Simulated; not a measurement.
Polarisability of neutral lawrencium, [Rn] 5f14 7s2 7p1, at imaginary frequency. Calculated with a radial shooting solver on a logarithmic mesh with Libxc functionals: scalar-relativistic Kohn-Sham, LB94 model potential, spin-polarised, spherical densities, finite nucleus; open shells are filled with parallel spins first (spin-orbit coupling, left out, can overturn this in heavy ions); Fermi nuclear charge, rms radius 5.95 fm (estimated from 0.836 A^(1/3) + 0.57 fm). Response by self-consistent Sternheimer equations with the Hartree and adiabatic LDA kernel, the relativistic mass of each level held fixed and spin-orbit coupling left out.

| w (hartree) | alpha1(iw) (bohr^3) |
|---|---|
| 0.00266 | 164.0 |
| 0.0143 | 159.5 |
| 0.0360 | 140.2 |
| 0.0697 | 106.5 |
| 0.118 | 73.54 |
| 0.186 | 48.58 |
| 0.280 | 31.16 |
| 0.413 | 19.59 |
| 0.605 | 12.28 |
| 0.892 | 7.740 |
| 1.35 | 4.830 |
| 2.12 | 2.844 |
| 3.59 | 1.461 |
| 6.94 | 0.5704 |
| 17.5 | 0.1274 |

Static values: alpha1 = 164.1 bohr^3 (24.32 angstrom^3; uncoupled 189.7). C6 = 2243, triple-dipole C9 = 246700 atomic units. One-pole (London) frequency 4 C6 / (3 alpha1^2) = 0.111 hartree, against 0.159 for minus the highest occupied eigenvalue. Recommended static value: 320 bohr^3 (Schwerdtfeger and Nagle, 2023 table).

Run time: the run behind this took 2.1 s of wall time on one thread (processor not recorded).
